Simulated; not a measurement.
Reactions of C3H4BFO, SMILES `COB1C=C1F`.

Calculated with an electronic-structure code (gas phase, PBE0-D4/def2-TZVP geometries, no zero-point term in ΔE). CCSD(T)/CBS is the MP2 limit (def2-TZVPP, def2-QZVPP) plus CCSD(T) − MP2 in def2-TZVPP, frozen cores. This one scheme is used for every species, atoms too. Functionals use def2-TZVPP. Open shells (•) are unrestricted, without spin–orbit coupling. Spin–orbit coupling would lower the free atoms: a little for B, C, F, O. One conformer a species, not always the lowest.

```csv
reaction,ωB97X-V (kcal/mol),PBE0-D4 (kcal/mol),PBE-D4 (kcal/mol),r2SCAN-D4 (kcal/mol),CCSD(T)/CBS(def2) (kcal/mol)
`COB1C=C1F` + H₂ → `FC1=CB1` + CH₃OH,18.0,18.3,19.6,20.0,18.3
`COB1C=C1F` → `FC1=CB1` + `C=O`,48.7,51.3,48.9,50.3,48.2
`COB1C=C1F` → B• + 3 C• + F• + 4 H• + O•,1029.5,1040.8,1069.0,1037.4,1022.5
`COB1C=C1F` + SiH₄ → `FC1=CB1[SiH3]` + CH₃OH,23.8,22.5,22.6,24.3,23.4
```

Largest T1 diagnostic: 0.015, for `C=O`.

Wall-clock times of runs on species here: MP2/def2-QZVPP single point (3 runs), 3.1 to 25 s each. They ran on 2 to 4 threads of AMD EPYC 9R45 or Arm Neoverse V1. Shared hosts; development build.
